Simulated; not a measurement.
Results of a calculation; reference values are marked as such.
The hassium ion Hs3+, 105 electrons, occupied as [Rn] 5f14 6d4 7s1. Level of theory: Dirac Kohn-Sham, PBE, spin-unpolarised, spherical densities, point nucleus; open shells are shared between the two j in proportion to 2j + 1 (a radial shooting solver on a logarithmic mesh with Libxc functionals).

Spin-orbit splittings of the eigenvalues, e(l+1/2) - e(l-1/2), with zeta = 2 splitting/(2l+1) and mean radii in bohr:

shell,occ.,splitting (eV),zeta (eV),<r> j=l-1/2,<r> j=l+1/2
2p,6,8867,5911,0.03382,0.04655
3p,6,2127,1418,0.1055,0.1282
3d,10,378.1,151.2,0.1095,0.1158
4p,6,596.9,398.0,0.2403,0.2822
4d,10,99.56,39.82,0.2742,0.2856
4f,14,28.82,8.235,0.2655,0.2709
5p,6,165.4,110.2,0.4978,0.5825
5d,10,23.74,9.495,0.6226,0.6491
5f,14,4.498,1.285,0.7916,0.8118
6p,6,31.13,20.75,1.107,1.344
6d,4,2.502,1.001,1.755,1.852

The calculation behind this needed 0.28 s on one thread (processor not recorded).
